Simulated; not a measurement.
All-electron atom: the technetium ion Tc4+ in [Ar] 3d10 4s1.5 4p6 4d3.5 (fractional occupations, a model configuration).

Method: scalar-relativistic Kohn-Sham, PBE, spin-polarised, spherical densities, finite nucleus; open shells are filled with parallel spins first (spin-orbit coupling, left out, can overturn this in heavy ions); Fermi nuclear charge, rms radius 4.4112 fm; computed with a radial shooting solver on a logarithmic mesh with Libxc functionals.

Energy parts (hartree):
| part | energy |
|---|---|
| total | -4280.92614 |
| kinetic | 4420.41515 |
| electron-nucleus | -10247.93695 |
| Hartree | 1673.45330 |
| exchange-correlation | -126.85764 |

Orbitals (lengths in bohr, moments of r in powers of bohr; <r^-3> diverges for s and p1/2; r(90%) holds 90 % of the orbital's charge):
| orbital | occ. | eigenvalue (hartree) | r(90%) | <r^-3> |
|---|---|---|---|---|
| 1s up | 1 | -768.7210 | 0.0614 | - |
| 1s down | 1 | -768.7169 | 0.0614 | - |
| 2s up | 1 | -111.2498 | 0.231 | - |
| 2s down | 1 | -111.2250 | 0.231 | - |
| 2p up | 3 | -99.75924 | 0.212 | 2769 |
| 2p down | 3 | -99.73976 | 0.212 | 2769 |
| 3s up | 1 | -20.87447 | 0.613 | - |
| 3s down | 1 | -20.85825 | 0.613 | - |
| 3p up | 3 | -17.10317 | 0.628 | 468.7 |
| 3p down | 3 | -17.08511 | 0.628 | 468.4 |
| 3d up | 5 | -11.00360 | 0.636 | 62.76 |
| 3d down | 5 | -10.97803 | 0.635 | 62.76 |
| 4s up | 1 | -4.47536 | 1.51 | - |
| 4s down | 0.5 | -4.34125 | 1.50 | - |
| 4p up | 3 | -3.42105 | 1.67 | 74.03 |
| 4p down | 3 | -3.28181 | 1.67 | 75.02 |
| 4d up | 3.5 | -1.88731 | 2.15 | 6.690 |
| 4d down | 0 | -1.75144 | 2.20 | 6.607 |
| 5s up | 0 | -1.43350 | 3.42 | - |
| 5s down | 0 | -1.35380 | 3.46 | - |
| 5p up | 0 | -1.15595 | 3.87 | 14.15 |
| 4f up | 0 | -0.70888 | 4.28 | 0.1975 |

The highest occupied level is 4d up at -51.356 eV. The spin density at the nucleus is 77.74 e/bohr^3 (1s 0.33, 2s -0.95, 3s 0.55, 4s 77.82). The density falls to 0.001 e/bohr^3 at r = 3.03 bohr. The electron density at the nucleus is 1.022e+05 e/bohr^3 (large components only).

The calculation behind this took 0.32 s (wall time) on one thread (processor not recorded).
